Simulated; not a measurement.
Species: Mc. Configuration: [Rn] 5f14 6d10 7s2 7p3 (a chosen configuration; the ground configuration is not known).

Calculated with a radial shooting solver on a logarithmic mesh with Libxc functionals: scalar-relativistic Kohn-Sham, r2SCAN, spin-polarised, spherical densities, finite nucleus; open shells are filled with parallel spins first (spin-orbit coupling, left out, can overturn this in heavy ions); meta-GGA in the generalised Kohn-Sham scheme; Fermi nuclear charge, rms radius 6.1 fm (estimated from 0.836 A^(1/3) + 0.57 fm).

Energy parts (eV):
part                       energy
total                 -1372359.18
kinetic                1862591.43
electron-nucleus      -3698570.27
Hartree                 483148.52
exchange-correlation    -19528.86

Orbitals (lengths in bohr, moments of r in powers of bohr):
| orbital | occ. | eigenvalue (eV) | <r^4> | <r^2> | <1/r> |
|---|---|---|---|---|---|
| 1s up | 1 | -207056.2 | 5.219e-08 | 0.0001275 | 201.3 |
| 1s down | 1 | -207056.2 | 5.219e-08 | 0.0001275 | 201.3 |
| 2s up | 1 | -42784.81 | 6.219e-06 | 0.001846 | 47.51 |
| 2s down | 1 | -42784.80 | 6.219e-06 | 0.001846 | 47.51 |
| 2p up | 3 | -31479.83 | 8.056e-06 | 0.001989 | 32.57 |
| 2p down | 3 | -31479.81 | 8.056e-06 | 0.001989 | 32.57 |
| 3s up | 1 | -11569.65 | 0.0002231 | 0.01209 | 16.78 |
| 3s down | 1 | -11569.64 | 0.0002231 | 0.01209 | 16.78 |
| 3p up | 3 | -8560.280 | 0.0003486 | 0.01490 | 12.77 |
| 3p down | 3 | -8560.269 | 0.0003486 | 0.01490 | 12.77 |
| 3d up | 5 | -6832.963 | 0.0002852 | 0.01283 | 11.41 |
| 3d down | 5 | -6832.954 | 0.0002852 | 0.01283 | 11.41 |
| 4s up | 1 | -3365.221 | 0.004143 | 0.05394 | 7.300 |
| 4s down | 1 | -3365.201 | 0.004143 | 0.05394 | 7.300 |
| 4p up | 3 | -2391.502 | 0.006991 | 0.06960 | 5.832 |
| 4p down | 3 | -2391.484 | 0.006991 | 0.06960 | 5.832 |
| 4d up | 5 | -1732.558 | 0.008557 | 0.07531 | 5.194 |
| 4d down | 5 | -1732.538 | 0.008557 | 0.07531 | 5.194 |
| 4f up | 7 | -1135.745 | 0.007661 | 0.06768 | 4.817 |
| 4f down | 7 | -1135.726 | 0.007660 | 0.06768 | 4.817 |
| 5s up | 1 | -901.8481 | 0.05938 | 0.2073 | 3.450 |
| 5s down | 1 | -901.7905 | 0.05938 | 0.2073 | 3.449 |
| 5p up | 3 | -577.9659 | 0.1108 | 0.2813 | 2.789 |
| 5p down | 3 | -577.9241 | 0.1108 | 0.2813 | 2.789 |
| 5d up | 5 | -334.8490 | 0.1861 | 0.3577 | 2.392 |
| 5d down | 5 | -334.8007 | 0.1860 | 0.3577 | 2.392 |
| 6s up | 1 | -178.5060 | 0.9658 | 0.8324 | 1.602 |
| 6s down | 1 | -178.3651 | 0.9681 | 0.8332 | 1.601 |
| 5f up | 7 | -113.3562 | 0.4027 | 0.4975 | 1.973 |
| 5f down | 7 | -113.2862 | 0.4027 | 0.4974 | 1.973 |
| 6p up | 3 | -87.5093 | 2.446 | 1.304 | 1.225 |
| 6p down | 3 | -87.4757 | 2.437 | 1.304 | 1.225 |
| 6d up | 5 | -22.2407 | 10.50 | 2.518 | 0.8770 |
| 6d down | 5 | -21.9562 | 9.339 | 2.419 | 0.8881 |
| 7s up | 1 | -19.4748 | 37.22 | 4.947 | 0.6162 |
| 7s down | 1 | -17.9773 | 30.83 | 4.555 | 0.6431 |
| 7p up | 3 | -5.1372 | 222.8 | 11.70 | 0.3908 |

The highest occupied level is 7p up at -5.137 eV. Summed over all electrons, <r^2> = 93.91 bohr^2, which gives a Langevin (diamagnetic) susceptibility term of -74.4 x 10^-6 cm^3/mol. Spin moment in Bohr magnetons: 3. The spin density at the nucleus is -359.1 e/bohr^3 (1s -7.5, 2s 4.7, 3s 3.4, 4s 1.5, 5s 3.4, 6s 9.3, 7s -373.9). The density falls to 0.001 e/bohr^3 at r = 4.87 bohr.

Time and hardware: the run behind this needed 0.28 s (wall time) on one thread (processor not recorded).
